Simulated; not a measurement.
`[SiH3][O][Ga]([Cl])[Cl]` + `CO[AsH2]` → `CO[AsH][SiH3]` + `[OH][Ga]([Cl])[Cl]`  (ligand exchange at the Si–O bond)

Program: an electronic-structure code. Geometries: PBE0-D4/def2-TZVP. ΔE: electronic, gas phase. CBS: MP2 limit from def2 TZ/QZ plus the TZ coupled-cluster correction, frozen cores. For As, Ga outer-core shells are correlated without core-valence functions, which leaves a few kJ/mol of doubt a bond. Scalar relativity is left out up to krypton. One conformer a species, not always the lowest.

| species | CCSD(T)/def2-SVP energy (Eh) |
| --- | --- |
| `[SiH3][O][Ga]([Cl])[Cl]` | -3208.10032 |
| `CO[AsH2]` | -2350.06329 |
| `CO[AsH][SiH3]` | -2640.19303 |
| `[OH][Ga]([Cl])[Cl]` | -2917.93789 |

(1) Work out ΔE.

Largest T1 diagnostic among the species: 0.012.

## Answers

(1) ΔE = (-2640.19303) + (-2917.93789) − (-3208.10032) − (-2350.06329) = 0.03269 Eh = +85.8 kJ/mol. CCSD(T)/CBS gives +81.3 kJ/mol.

At CCSD(T), def2-SVP lies +4.5 kJ/mol from the extrapolated value and def2-TZVPP +3.3 kJ/mol. Leaving LDA and LC-ωPBE aside and taking each functional with its dispersion term where it has one, the values, not all of them listed here, spread over 35.2 kJ/mol, from revPBE-D4 to BHLYP-D4. LDA lies +4.8 kJ/mol from PBE without D4. From r2SCAN to r2SCAN0 (25 % exact exchange), in def2-TZVPP and without D4, ΔE moves by +4.5 kJ/mol.

Wall-clock times of runs on species here (5 to 11 atoms): revPBE-D4/def2-TZVPP single point (4 runs), 1.6 to 4.8 s each; PBE0-D4/def2-TZVP vibrational analysis (4 runs), 78 s to 13 min each. They ran on 2 to 4 threads of Arm Neoverse V1 (where recorded). Some hosts were shared, so the times are rough. The program was a development build.
